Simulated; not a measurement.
`CB(O)[SiH2]O` + CH₃NH₂ → `CNB(C)O` + `O[SiH3]`  (cleavage of the B–Si bond)

Gas-phase electronic energies from the program, PBE0-D4/def2-TZVP geometries. CCSD(T)/CBS is the MP2 limit (def2-TZVPP, def2-QZVPP) plus CCSD(T) − MP2 in def2-TZVPP, frozen cores. DFT in def2-TZVPP. B3LYP here is the variant with VWN-RPA as its local correlation; programs differ in this. Each species was taken in one conformer, which may not be the lowest.

```
             level  ΔE (kJ/mol)  difference from CCSD(T)/CBS
            PBE-D4       -113.8                         12.9
         r2SCAN-D4       -125.4                          1.3
           PBE0-D4       -120.2                          6.5
          B3LYP-D4       -126.7                          0.0
              PBE0       -120.7                          6.0
             B3LYP       -127.5                         -0.8
     HF/def2-TZVPP       -142.2                        -15.5
    MP2/def2-QZVPP       -133.5                         -6.8
SCS-MP2/def2-QZVPP       -133.2                         -6.5
     MP2/CBS(def2)       -132.5                         -5.8
       CCSD(T)/CBS       -126.7                            0
```

Largest T1 diagnostic among the species: 0.013.

In def2-TZVPP, CCSD(T) changes the Hartree–Fock value by +13.8 kJ/mol (the triples alone add +1.8 kJ/mol) and MP2 changes it by +7.9 kJ/mol. From PBE to PBE0 (25 % exact exchange), in def2-TZVPP and without D4, ΔE moves by −6.5 kJ/mol.

CCSD(T)/CBS has its own doubt, a few kJ/mol and more with outer-core shells, so smaller differences from it don't rank the levels.

Wall-clock times of runs on species here (6 to 13 atoms): PBE-D4/def2-TZVPP single point (4 runs), 1.1 to 3.1 s each; B3LYP-D4/def2-TZVPP single point (4 runs), 1.2 to 4.7 s each; MP2/def2-QZVPP single point (4 runs), 4.3 to 28 s each; CCSD(T)/def2-TZVPP single point (4 runs), 5.5 s to 3.4 min each. They ran on 2 to 4 threads of Arm Neoverse V1 or Intel Xeon Platinum 8375C (where recorded). Some hosts were shared, so the times are rough. The program was a development build.
